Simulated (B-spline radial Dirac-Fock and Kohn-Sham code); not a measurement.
Level of theory: Dirac-Fock (average of configuration) total-energy differences with a finite nucleus, the Breit interaction including its frequency dependence, and self-energy and vacuum-polarisation corrections; a B-spline atomic structure program. Free atoms and ions in their tabulated ground configurations, energies from the vacuum level.

Task: Order these levels by binding energy, lowest first.
A. Ra²⁺ 3d5/2
B. Sc⁺ 1s
C. Rn⁴⁺ 3d3/2
D. Fr⁵⁺ 3s
E. Nd⁶⁺ 2p3/2
F. Sb⁺ 2p1/2

Result: C (3067.6 eV), A (3128.7 eV), F (4400.0 eV), B (4508.1 eV), D (4718.3 eV), E (6305.6 eV).

Values without a named source are computed, but for edge energies of neutral atoms, which are taken from tables.
